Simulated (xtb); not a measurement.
imidazole (C3H4N2), singlet, geometry from GFN2-xTB. Base run: GFN1-xTB run with xtb.

Geometry (Å):
```xyz
9

C     -0.8793    -0.7634     0.0486
C     -0.9620     0.5643    -0.2542
N      0.3181     1.0381    -0.1849
C      1.1033    -0.0135     0.1524
N      0.4116    -1.1058     0.2986
H     -1.6621    -1.4925     0.1027
H     -1.7924     1.1915    -0.5044
H      0.6101     1.9866    -0.3537
H      2.1646     0.0638     0.2791
```
All else is at xtb's defaults.
Base energy -14.86352 Eh.

Variants of this job, named by their change:

```json
[
 {"change": "base", "ΔE vs base (kcal/mol)": "0.000", "SCF cycles": "10", "dipole (D)": "4.46"},
 {"change": "charge = 0; multiplicity = 5", "ΔE vs base (kcal/mol)": "259.7", "SCF cycles": "13", "dipole (D)": "2.45"},
 {"change": "charge = 2; multiplicity = 1", "ΔE vs base (kcal/mol)": "854.0", "SCF cycles": "19", "dipole (D)": "-"},
 {"change": "charge = 1; multiplicity = 4", "ΔE vs base (kcal/mol)": "470.4", "SCF cycles": "16", "dipole (D)": "-"},
 {"change": "charge = 0; multiplicity = 3", "ΔE vs base (kcal/mol)": "115.1", "SCF cycles": "15", "dipole (D)": "3.77"},
 {"change": "charge = 1; multiplicity = 2", "ΔE vs base (kcal/mol)": "341.4", "SCF cycles": "19", "dipole (D)": "-"},
 {"change": "charge = -1; multiplicity = 2", "ΔE vs base (kcal/mol)": "-57.36", "SCF cycles": "12", "dipole (D)": "-"}
]
```

All states are at the same geometry, so the differences are vertical. In GFN-xTB differences between charges lack an empirical shift and aren't ionisation energies, and spin states lack spin polarisation.
